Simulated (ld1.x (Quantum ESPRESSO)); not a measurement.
curium (Cm): excitation energies, all-electron against RRKJ

```
Element                 : curium
Generator               : ld1.x (Quantum ESPRESSO) 7.5
Type                    : norm-conserving RRKJ (Kleinman–Bylander form)
Functional              : BP86
Relativity              : scalar-relativistic
Frozen core             : [Xe] 4f14 5d10
Valence charge          : 18
Reference configuration : 5f8 6s2 6p6 6d0 7s2 7p0
Partial waves           : 6p (bound): rc 2.90 bohr; 6d (bound, empty): rc 3.55 bohr; 5f (bound): rc 1.15 bohr; 6s (bound): rc 1.35 bohr
Local potential         : the s channel
Core correction         : none
rho0                    : 0.01
```

Occupied shells without a wave of their own: 7s. They enter only through the test configuration that unscreens the potential.

Energies are relative to the spin-unpolarised reference configuration 5f8 6s2 6p6 6d0 7s2 7p0; without spin polarisation the order of configurations can differ from experiment.

```csv
valence configuration,charge,ΔE all-electron (eV),error AE − PS (meV)
5f7 6s2 6p6 6d1 7s2 7p0,0,3.403,+32
5f7 6s2 6p6 6d1 7s1 7p0,+1,10.727,-69
5f7 6s2 6p6 6d1 7s0 7p0,+2,23.709,-223
5f7 6s2 6p6 6d1.5 7s1.5 7p0,0,4.687,-26
5f7 6s2 6p5 6d1 7s2 7p0,+1,34.110,-128
5f6 6s2 6p6 6d1 7s2 7p0,+1,16.065,+129
5f7 6s2 6p6 6d0 7s2 7p0,+1,8.757,+89
```

Levels in the configuration 5f7 6s2 6p6 6d0 7s2 7p0:

```tsv
level	all-electron (eV)	pseudo (eV)
5f	-14.686	-14.585
6s	-64.033	-63.921
6p	-33.788	-33.812
7s	-10.704	-10.794
```

ld1.x printed “convergence not achieved” for 7 of the counted tests; their residual had stalled under 1e-8, short of the target of 1e-14. The 7s level has no wave, so the channel is fitted at the deeper level alone: the likely source of the large errors.

The calculation behind this took 4.2 s on one thread (processor not recorded).
